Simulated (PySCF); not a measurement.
Molecule: SMILES [GeH2]1[CH2]C[CH2]1, C$_{3}$H$_{8}$Ge.

Bonds (- single, = double, # triple, : aromatic): C1-C2 1.548 Å, C2-Ge3 1.979 Å, Ge3-C4 1.979 Å, C4-C1 1.548 Å. C1 carries H5, H6; C2 carries H7, H8; Ge3 carries H9, H10; C4 carries H11, H12.

Geometry PBE0-D3(BJ)/def2-SVP throughout; GIAO in PySCF, gas phase, one conformer, non-relativistic; equivalent atoms averaged; functional PBE0.

Q: How do the shifts δ (against TMS, GeMe4 at the same level) depend on the basis set? (ppm; last column core-seconds on shared hosts with different chips, so compare them loosely)

A: 
```
  basis set  functions    C1  C2/C4     Ge3  H9/H10  H5/H6  H7/H8/H11/H12  core-s
     STO-3G         41  33.6   14.4    21.4    2.14   1.68           0.85     2.2
   pcSseg-0         68  25.6   16.7   -71.8    5.25   2.21           1.55     6.9
      6-31G         70  26.8   17.3   -30.3    5.03   2.46           1.63     4.3
     6-31G*         90  27.2   17.6   -73.6    5.10   2.34           1.58     5.8
    cc-pVDZ        109  27.6   18.6   -91.7    4.87   2.27           1.56     6.8
   def2-SVP        114  24.6   15.8  -104.7    4.86   2.13           1.42     6.9
   pcSseg-1        132  27.0   17.7  -104.6    4.85   2.26           1.56      14
aug-cc-pVDZ        177  26.8   18.0  -117.4    5.10   2.40           1.64      24
  def2-TZVP        189  27.2   17.5  -104.8    5.07   2.34           1.55      16
    cc-pVTZ        245  27.2   17.5  -105.5    4.92   2.36           1.58      45
   pcSseg-2        283  28.0   18.1  -109.7    4.87   2.38           1.61      35
```

Q: Which nucleus moves most, in ppm?

A: Ge3 (germanium bonded to 2 C, 2 H, in a 4-membered ring): from -117.4 ppm with aug-cc-pVDZ to 21.4 ppm with STO-3G. The smallest spread is 0.78 ppm, at H5/H6. Proton shifts span only some 12 ppm, so a few tenths of a ppm matter as much there as several ppm in carbon.

Q: Taking the largest basis, pcSseg-2 (283 functions), as the yardstick, rank the others by their worst heavy-atom deviation.

A: cc-pVTZ 4.2 ppm (245 functions), def2-TZVP 4.9 ppm (189 functions), def2-SVP 5.0 ppm (114 functions), pcSseg-1 5.1 ppm (132 functions), aug-cc-pVDZ 7.7 ppm (177 functions), cc-pVDZ 18.0 ppm (109 functions), 6-31G* 36.1 ppm (90 functions), pcSseg-0 38.0 ppm (68 functions), 6-31G 79.4 ppm (70 functions), STO-3G 131.1 ppm (41 functions).

Relativistic effects, spin–orbit coupling among them, are left out; they matter for Ge and for the light atoms bonded to it.

A small basis that lands close on one nucleus may do so by chance; judge by the trend and by all nuclei.

Hardware for the timed runs behind this: one thread of various Arm Neoverse and Intel Xeon processors. The machines were shared with other jobs.
